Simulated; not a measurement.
Stretching the C4–H7 bond in C2H6Se (SMILES CC[SeH]) (multiplicity 1 held, fragments rigid). Energies count from the point at 1.090 Å.
Geometry at that point (charge 0, multiplicity 1):
```tsv
atom	x (Å)	y (Å)	z (Å)
Se	-0.5550	-0.2121	0.5536
H	-1.5261	-0.0592	-0.5427
C	1.0321	-0.2479	-0.6291
C	1.2488	1.0370	-1.4077
H	0.9338	-1.1110	-1.2841
H	1.8562	-0.4434	0.0569
H	1.3446	1.8920	-0.7383
H	0.4158	1.2333	-2.0844
H	2.1598	0.9663	-2.0093
```

R- and RO- levels are restricted; in cc, def2 and unpolarised 6-31G sets they are followed outwards from rest. Unrestricted levels (U-) break spin symmetry where that is lower. Levels need not reach the same state.

Frozen-core correlation. Filled d and f shells under p-block atoms count as core.

Codes used: the program with Gaussian orbitals. Values without a source in brackets are computed.

Question: One of these levels gives 515.7 kJ/mol for the energy at R = 3.488 Å. Which?
A) R-CCSD/cc-pVDZ
B) U-MP2/cc-pVDZ
C) R-CCSD(T)/cc-pVDZ
D) R-HF/cc-pVDZ

Answer: A, R-CCSD/cc-pVDZ. The others give 794.1 (R-HF/cc-pVDZ), 464.3 (U-MP2/cc-pVDZ), 415.8 (R-CCSD(T)/cc-pVDZ). With the bond this far broken, restricted coupled cluster fails: R-CCSD ends too high and the perturbative triples of R-CCSD(T) overcorrect and pull it too low, so neither value is the bond's true energy.

Doubts at one or more of the structures used: a restricted determinant that unrestricted orbitals would lower (R-HF/cc-pVDZ, R-CCSD/cc-pVDZ, R-CCSD(T)/cc-pVDZ); a spin-contaminated determinant (U-MP2/cc-pVDZ); other coupled-cluster roots lie near (R-CCSD/cc-pVDZ, R-CCSD(T)/cc-pVDZ); T1 above 0.05 (R-CCSD/cc-pVDZ, R-CCSD(T)/cc-pVDZ).
